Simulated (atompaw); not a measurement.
Before and after: PAW (atompaw) potential for Ra (Z = 88)

```
Element                 : radium
Generator               : atompaw 4.2.0.5
Type                    : PAW
Functional              : PBE
Relativity              : scalar-relativistic
Frozen core             : [Xe] 4f14 5d10
Valence charge          : 10
Reference configuration : 6s2 6p6 6d0 7s2 7p0
Partial waves           : 6s (bound): rc 2.85 bohr; 7s (bound): rc 3.00 bohr; 6p (bound): rc 2.65 bohr; 7p (bound, empty): rc 3.00 bohr; 6d (bound, empty): rc 3.00 bohr; 6d channel at 0.25 Ry: rc 3.00 bohr
Local potential         : bessel scheme, radius 2.75 bohr
Core correction         : smooth core density matched at 2.35 bohr
Augmentation charge     : gaussian compensation charge, radius 2.40 bohr; PAW radius 3.00 bohr; waves and projectors: custom polynom2 7 10 vanderbiltortho
```

All-electron outer shells of the reference configuration (PBE, scalar-relativistic, ld1.x):

```csv
shell,level (eV),outermost node (bohr),outermost maximum (bohr)
5p,-159.62,0.43,0.77
5d,-69.20,0.46,0.88
6s,-34.97,0.86,1.53
6p,-16.58,0.98,1.84
7s,-3.28,2.00,4.10
6d,-1.31,1.22,3.03
7p,-1.01,2.56,5.74
```

Change: wave 6s (bound): rc 2.85 bohr becomes 6s (bound): rc 1.64 bohr.

Cutoffs: the cutoffs (Ry, on a coarse ladder) from which the occupation-weighted sum of valence levels, in a spherical-Bessel basis at the reference potential, stays within 10 and 1 mRy of its value at 400 Ry; they do not see the model core or the augmentation charge, which bear on the density cutoff.

Q: What does the change do?

A: The potential gets neither clearly harder nor softer (25 Ry and 55 Ry → 25 Ry and 55 Ry); a bound ghost appears in s, which as a rule spoils a file.

```csv
quantity,base,changed
"cutoff, loose",25 Ry,25 Ry
"cutoff, tight",55 Ry,55 Ry
loose cutoff by channel (10 mRy a level),"s 8 Ry, p 12 Ry","s 18 Ry, p 12 Ry"
bound ghosts,none,s
s: phases at 3.02 bohr within 0.05 rad from the reference energy up to (Ry; the scan ends near 5),0.2,0.0
p: phases at 3.02 bohr within 0.05 rad from the reference energy up to (Ry; the scan ends near 5),0.4,0.4
d: phases at 3.02 bohr within 0.05 rad from the reference energy up to (Ry; the scan ends near 5),3.8,3.8
lowest overlap eigenvalue by channel,"s 0.67, p 0.54, d 0.91","s 0.44, p 0.54, d 0.91"
```

 A true bound ghost makes a file unfit for plane-wave use even where its test errors are small: the radial tests pick states by their node count and pass the ghost by. The cutoffs see the waves, projectors and local potential, not the compensation charge or the core.

Run times: of two timed runs behind this, the shorter took 9.4 s of wall time and the longer 9.8 s, on one thread (processor not recorded).
